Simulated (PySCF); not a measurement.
Screening by computed properties: pick the candidate that meets the target.

Each SMILES stands for a single optimised conformer of the isolated species, non-relativistic unless stated. Electronic properties by PySCF.

The conformers computed, where there is a choice (atom-mapped SMILES and torsion angles):
- `[CH3:1][C:2](=[O:3])[CH2:4][C:5]#[C:6][Si@H:7]([NH2:8])[SiH3:9]`: C1–C2–C4–C5 -55°, H–N8–Si7–C6 61°, H–N8–Si7–C6 -78°
- `[CH:1]#[C:2][C@@:3]([CH3:4])([F:5])[S:6][CH2:7][O:8][CH2:9][CH3:10]`: C2–C3–S6–C7 38°, C3–S6–C7–O8 -79°, S6–C7–O8–C9 -67°, C7–O8–C9–C10 174°
- `[CH3:1][CH:2]([CH3:3])[S:4][SiH2:5][C:6]([F:7])([F:8])[F:9]`: C1–C2–S4–Si5 -72°, C2–S4–Si5–C6 173°, S4–Si5–C6–F7 56°
- `[CH3:1][CH2:2][C:3]([C:4](=[O:5])[Cl:6])=[C:7]([CH3:8])[CH3:9]`: C1–C2–C3–C4 81°, C2–C3–C4–O5 -172°

Question: Wanted: dipole moment below 2 D (PBE0/pcSseg-1) and HOMO–LUMO gap above 6.6 eV (PBE0/pcSseg-1), at GFN2-xTB geometries. Which candidate meets both?
A. `CC(=O)CC#C[Si@H](N)[SiH3]`
B. `C#C[C@@](C)(F)SCOCC`
C. `FC#CF`
D. `CC(C)S[SiH2]C(F)(F)F`

Answer: C. Computed values:
| species | dipole moment | HOMO–LUMO gap |
| --- | --- | --- |
| FC#CF | 0.00 D | 8.74 eV |
| CC(=O)CC#C[Si@H](N)[SiH3] | 1.25 D | 6.42 eV |
| C#C[C@@](C)(F)SCOCC | 2.49 D | 6.79 eV |
| CC(C)S[SiH2]C(F)(F)F | 4.45 D | 6.92 eV |

Question: Wanted: smallest rotational constant above 0.6 GHz (GFN2-xTB) and HOMO energy below -7.1 eV (PBE0/pcSseg-1), at GFN2-xTB geometries. Which candidate meets both?
A. `C(OCC)S[C@@](F)(C)C#C`
B. `CCC(C(=O)Cl)=C(C)C`
C. `CC(=O)CC#C[Si@H](N)[SiH3]`
D. `CC(C)S[SiH2]C(F)(F)F`

Answer: B. Computed values:
```csv
species,smallest rotational constant,HOMO energy
CC(=O)CC#C[Si@H](N)[SiH3],0.372 GHz,-7.22 eV
CC(C)S[SiH2]C(F)(F)F,0.545 GHz,-7.34 eV
C(OCC)S[C@@](F)(C)C#C,0.643 GHz,-6.95 eV
CCC(C(=O)Cl)=C(C)C,0.739 GHz,-7.54 eV
```

Time and hardware: 5 timed runs behind this (PBE0/pcSseg-1 NMR shielding; inputs of 4 to 21 atoms) took 1.7 to 85 s of wall time each (median 51 s), on one thread of Arm Neoverse N1 or Intel Xeon at 2.7 GHz (where recorded). Some hosts were shared, so the times are rough.
